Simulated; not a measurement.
Values are calculated unless marked as measured or tabulated.
Species: N2+. Configuration: [He] 2s1 2p1 3s1 (not the ground configuration). Code: a radial shooting solver on a logarithmic mesh with Libxc functionals. Model: non-relativistic Kohn-Sham, LDA (Slater exchange, Perdew-Wang correlation), spin-polarised, spherical densities, point nucleus; open shells are filled with parallel spins first.

Unscreened Slater integrals over Kohn-Sham orbitals (eV). They are taken over the spin-up orbitals.

F0(3s,3s): 7.9531
F0(3s,2p): 10.367
G1(3s,2p): 0.97042
F0(3s,2s): 10.272
G0(3s,2s): 0.76290
F0(3s,1s): 11.672
G0(3s,1s): 0.44519
F0(2p,2p): 23.691
F2(2p,2p): 11.158
F0(2p,2s): 22.687
G1(2p,2s): 13.699
F0(2p,1s): 32.756
G1(2p,1s): 4.4097
F0(2s,2s): 22.026
F0(2s,1s): 30.936
G0(2s,1s): 2.6543
F0(1s,1s): 111.12

Derived for the open shells (J is the average intra-shell exchange parameter used in DFT+U). 2p: J = F2/5 = 2.232 eV.

Timing: the calculation behind this needed 0.1 s of wall time on one thread of Arm Neoverse N1. The host was shared with other jobs.
